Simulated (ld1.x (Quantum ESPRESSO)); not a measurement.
LDA (PZ) ultrasoft dataset for osmium, scalar-relativistic all-electron reference.

- Element: Os
- Generator: ld1.x (Quantum ESPRESSO) 7.5
- Type: ultrasoft
- Functional: LDA (PZ)
- Relativity: scalar-relativistic
- Frozen core: [Kr] 4d10 4f14
- Valence charge: 16
- Reference configuration: 5s2 5p6 5d6 6s1 6p1
- Partial waves: 5s (bound): rcut 1.30, rcutus 1.40 bohr; 6s (bound): rcut 1.30, rcutus 1.40 bohr; 5p (bound): rcut 1.95, rcutus 2.25 bohr; 6p (bound): rcut 1.95, rcutus 2.25 bohr; 5d (bound): rcut 2.05, rcutus 2.35 bohr; 5d channel at 3.35 Ry: rcut 2.05, rcutus 2.35 bohr
- Local potential: all-electron potential smoothed inside 1.25 bohr (lloc = -1)
- Core correction: Bessel-smoothed model core, default radius (core density twice the valence density)
- Augmentation charge: PSQ, radius 1.40 bohr

Task: Does this generation succeed?

Result: No. ld1.x (Quantum ESPRESSO) 7.5 stopped with "find_q: problem finding q": no Bessel wave vectors were found that match the logarithmic derivative at the chosen radius.

The calculation behind this lasted 0.19 s of wall time on one thread (processor not recorded).
